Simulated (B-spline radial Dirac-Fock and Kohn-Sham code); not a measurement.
# Core and valence levels of Fm³⁴⁺

System: fermium as Fm³⁴⁺ in the configuration [Kr] 4d10 4f14 5s2 5p4; nuclear rms radius 5.8852 fm (A = 257).

Input file task.json (cfg lists n, l and occupation; rrms is the nuclear radius in fm):

```json
{"items": [{
  "Z": 100,
  "q": 34,
  "cfg": [[1, 0, 2], [2, 0, 2], [2, 1, 6], [3, 0, 2], [3, 1, 6], [3, 2, 10], [4, 0, 2], [4, 1, 6], [4, 2, 10], [4, 3, 14], [5, 0, 2], [5, 1, 4]],
  "A": 257,
  "rrms": 5.8852,
  "do": ["binding"]
}]}
```

Launch: `python xray_run.py task.json out`

Calculated with a radial atomic solver, using ΔSCF Dirac-Fock with Breit, self-energy and vacuum polarisation, finite nucleus, configuration average. The model has no electron correlation. Energies are counted from the vacuum level. Subshells whose hole state is unreliable or did not converge are left out.

All terms are in eV, carry their sign (relaxation lowers the binding energy) and add up to the binding energy; ⟨r⟩ is the mean radius of the orbital in the initial state.

```
subshell  −ε (Koopmans)  relaxation    Breit      QED  binding energy  ⟨r⟩ (bohr)
       K       144118.9      -95.39  -645.67  -346.19        143031.6       0.012
      L1        28884.8      -50.42   -84.28   -60.67         28689.5       0.049
      L2        27951.6      -56.82  -139.39    -7.48         27747.9       0.040
      L3        22097.3      -49.02   -69.14    -8.53         21970.7       0.051
      M1         8352.0      -23.04   -17.75   -14.24          8296.9       0.129
      M2         7925.4      -24.76   -29.44    -2.21          7869.0       0.121
      M3         6530.7      -20.79   -13.85    -2.40          6493.7       0.141
      M4         5874.6      -24.48   -12.88     0.90          5838.1       0.121
      M5         5608.1      -23.20    -8.71     0.27               ?       0.127
      N1         3014.6       -5.91    -4.76    -3.96          3000.0       0.277
      N2         2814.9       -6.14    -7.76    -0.53          2800.5       0.274
      N4         2112.0       -5.07    -2.78     0.27          2104.4       0.303
      N5         2041.6       -4.63    -1.71     0.11          2035.3       0.313
      N6         1633.7       -5.63    -0.75     0.28          1627.6       0.293
      N7         1614.1       -5.37    -0.25     0.20          1608.6       0.298
      O1         1399.9       -0.70    -1.58    -1.26          1396.3       0.533
    O2,3         1228.4       -0.57    -1.53    -0.18          1226.1       0.595
```

Q: Which binding energy belongs in the row of M5?

A: 5576.4 eV, the sum of the terms in that row (to rounding).

For the deepest level, K (1s), the Breit terms make up -0.451 % of the binding energy, QED -0.242 % and orbital relaxation -0.067 %.

Spin-orbit splittings: 2p 5777.3 eV, 3p 1375.4 eV, 3d 261.7 eV, 4d 69.08 eV, 4f 18.97 eV.

Going to the tabulated ground configuration of the next ion removes an electron from O2,3 (5p), computed at 1226.1 eV. NIST lists 1190 ± 60 eV as the ionisation energy of this species (theoretical), -36.13 eV from the computed value, within the stated uncertainty.
